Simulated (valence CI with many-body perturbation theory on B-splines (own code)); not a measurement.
The numbers below are computed, except where a source is named.
Basis-set convergence for Ac⁵⁰⁺

Method: configuration interaction combined with many-body perturbation theory (CI+MBPT): three valence electrons over a frozen Dirac-Fock core [Kr], a basis of 7 s, 7 p, 8 d, 6 f, 4 g, 1 h functions for each j, with the one-electron correlation potential Σ1 (screened to all orders), the two-electron term Σ2, the three-electron term Σ3, Breit, model QED; selected single and double excitations, second order for the rest, scaled by the run's own slope (own B-spline code, finite nucleus).

No measured spectrum was set against this ion. As an estimate, large intervals hold to a few tenths of a per cent, small ones and those within an open d or f shell to about a per cent. Only levels of the ground parity were solved; by the run's estimate the other parity begins above the list, which can be wrong where configurations are misplaced.

The reference run has the lowest level (4d3/2^3) J=3/2 and an ionisation energy of 2834.17 eV. Its largest variational space holds 4843 state functions.

Levels are named by their leading jj configuration (3d3/2^4 stands for four electrons in 3d with j = 3/2), which in mixed levels can hold well under half, so a name can repeat and another be missing. Letters in brackets count levels of one name in rising energy.

Changed runs:
A. basis 6 s, 6 p, 5 d, 5 f, 1 g
B. basis 5 s, 5 p, 4 d, 4 f

Excitation energies of the reference run in cm⁻¹, and shifts in cm⁻¹:

```tsv
Level	Reference	A	B
(4d3/2^2 4d5/2) J=5/2 [a]	363716	-187	-542
(4d3/2^2 4d5/2) J=3/2	386463	-143	-174
(4d3/2^2 4d5/2) J=9/2	407253	+11	+223
(4d3/2^2 4d5/2) J=7/2	407690	-23	+95
(4d3/2^2 4d5/2) J=1/2	409259	-75	+138
(4d3/2^2 4d5/2) J=5/2 [b]	504884	+105	+757
(4d3/2 4d5/2^2) J=7/2 [a]	763658	-180	-473
(4d3/2 4d5/2^2) J=9/2	785337	-123	-200
(4d3/2 4d5/2^2) J=3/2 [a]	802150	-88	-121
(4d3/2 4d5/2^2) J=1/2	814763	-35	+276
(4d3/2 4d5/2^2) J=5/2 [a]	816967	-100	+21
(4d3/2 4d5/2^2) J=11/2	824407	+18	+415
Ionisation energy (eV)	2834.17	-0.048	-0.12
```

Timing: 3 timed runs behind this needed 31 to 38 s of wall time each, on one thread of Arm Neoverse V1. The hosts were shared with other jobs.
